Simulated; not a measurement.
Values are calculated unless marked as measured or tabulated.
Bk4+, configuration [Rn] 5f7 (the NIST ground configuration).

Code: a radial shooting solver on a logarithmic mesh with Libxc functionals. Model: scalar-relativistic Kohn-Sham, BLYP, spin-polarised, spherical densities, point nucleus; open shells are filled with parallel spins first (spin-orbit coupling, left out, can overturn this in heavy ions).

Energy parts (eV):
part                       energy
total                  -872833.68
kinetic                1054395.06
electron-nucleus      -2231005.65
Hartree                 317932.25
exchange-correlation    -14155.35

Orbitals (lengths in bohr, moments of r in powers of bohr; r(90%) holds 90 % of the orbital's charge):
| orbital | occ. | eigenvalue (eV) | <r> | r(90%) |
|---|---|---|---|---|
| 1s up | 1 | -132428.6 | 0.01257 | 0.0234 |
| 1s down | 1 | -132428.6 | 0.01257 | 0.0234 |
| 2s up | 1 | -25311.88 | 0.05275 | 0.0826 |
| 2s down | 1 | -25311.86 | 0.05275 | 0.0826 |
| 2p up | 3 | -20587.60 | 0.04999 | 0.0819 |
| 2p down | 3 | -20587.57 | 0.04999 | 0.0819 |
| 3s up | 1 | -6532.417 | 0.1363 | 0.200 |
| 3s down | 1 | -6531.470 | 0.1363 | 0.200 |
| 3p up | 3 | -5238.827 | 0.1419 | 0.212 |
| 3p down | 3 | -5237.826 | 0.1419 | 0.212 |
| 3d up | 5 | -4215.058 | 0.1295 | 0.200 |
| 3d down | 5 | -4214.270 | 0.1295 | 0.200 |
| 4s up | 1 | -1748.791 | 0.2935 | 0.419 |
| 4s down | 1 | -1748.177 | 0.2936 | 0.419 |
| 4p up | 3 | -1327.606 | 0.3188 | 0.460 |
| 4p down | 3 | -1327.098 | 0.3188 | 0.460 |
| 4d up | 5 | -938.1601 | 0.3298 | 0.487 |
| 4d down | 5 | -937.5928 | 0.3298 | 0.487 |
| 4f up | 7 | -537.0094 | 0.3215 | 0.495 |
| 4f down | 7 | -536.1022 | 0.3214 | 0.494 |
| 5s up | 1 | -433.5320 | 0.6008 | 0.846 |
| 5s down | 1 | -430.5838 | 0.5992 | 0.844 |
| 5p up | 3 | -300.2244 | 0.6794 | 0.965 |
| 5p down | 3 | -296.4402 | 0.6774 | 0.962 |
| 5d up | 5 | -169.0809 | 0.7862 | 1.14 |
| 5d down | 5 | -164.6654 | 0.7842 | 1.14 |
| 5f up | 7 | -48.9829 | 1.105 | 1.72 |
| 5f down | 0 | -44.6959 | 1.130 | 1.78 |
| 6s up | 1 | -98.8329 | 1.289 | 1.82 |
| 6s down | 1 | -95.0362 | 1.302 | 1.84 |
| 6p up | 3 | -65.2712 | 1.569 | 2.24 |
| 6p down | 3 | -62.5362 | 1.597 | 2.28 |

The highest occupied level is 5f up at -48.983 eV. Spin moment in Bohr magnetons: 7. For comparison, the ionisation energy in NIST's Atomic Spectra Database is 56 eV (theoretical). In exact Kohn-Sham theory the highest level is minus the ionisation energy, but local and semilocal functionals leave it too shallow, through self-interaction and a potential that decays too fast; potentials with the right tail come closer. Summed over all electrons, <r^2> = 45.83 bohr^2, which gives a Langevin (diamagnetic) susceptibility term of -36.3 x 10^-6 cm^3/mol. The density falls to 0.001 e/bohr^3 at r = 3.26 bohr.

Time and hardware: the run behind this needed 0.48 s of wall time on one thread (processor not recorded).
